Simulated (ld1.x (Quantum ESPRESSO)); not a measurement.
## Building the RRKJ potential for Mo (Wu–Cohen, fully relativistic).

ld1.x (Quantum ESPRESSO) 7.5 input, shortened:

```
&input
   title='Mo', zed=42., rel=2, dft='WC', iswitch=3,
   config='[Kr] 4d5 5s0.5 5p0', rel_dist='average'
 /
 &inputp
   pseudotype=2, tm=.false., lloc=0,
   nlcc=.true., new_core_ps=.true., rcore=1.30
 /
3
4P  2  1   6.00   0.00  1.35  1.35  0.0
4D  3  2   5.00   0.00  2.30  2.30  0.0
4S  1  0   2.00   0.00  1.40  1.40  0.0
 &test
   configts(1)='4s2 4p6 4d5 5s0.5 5p0'
 /
```

Open shells are filled in proportion to 2j + 1 (rel_dist='average').

Occupied shells without a wave of their own: 5s. They enter only through the test configuration that unscreens the potential, and ld1.x also counts them in the model core charge.

All-electron outer shells of the reference configuration (Wu–Cohen, scalar-relativistic, ld1.x):

| shell | level (eV) | outermost node (bohr) | outermost maximum (bohr) |
| --- | --- | --- | --- |
| 3d | -224.20 | – | 0.32 |
| 4s | -67.55 | 0.51 | 0.99 |
| 4p | -41.70 | 0.52 | 1.06 |
| 4d | -6.95 | 0.53 | 1.38 |
| 5s | -6.87 | 1.34 | 2.86 |
| 5p | -3.28 | 1.54 | 3.71 |

Tests: 4s2 4p6 4d5 5s1 5p0; 4s2 4p6 4d5 5s0 5p0; 4s2 4p6 4d4 5s0 5p0; 4s2 4p6 4d4 5s2 5p0; 4s2 4p6 4d5.5 5s0.5 5p0; 4s1 4p6 4d5 5s1 5p0; 4s2 4p6 4d2 5s0 5p0. Which has the largest error in its energy relative to the reference configuration, and how large is it?

4s2 4p6 4d2 5s0 5p0, with -489 meV (all-electron minus pseudo) on +85.80 eV.

A Bessel basis up to 400 Ry misses an occupied level by 0.05 Ry, so cutoffs and ghosts were not judged. ld1.x takes every shell without a wave as core, so the model core holds the 5s electrons as well and exchange and correlation see them twice. This cancels in the reference configuration, but the file is broken for other ones, and its errors say nothing about a proper core correction.

Run time: the run behind this needed 2.1 s on one thread (processor not recorded).
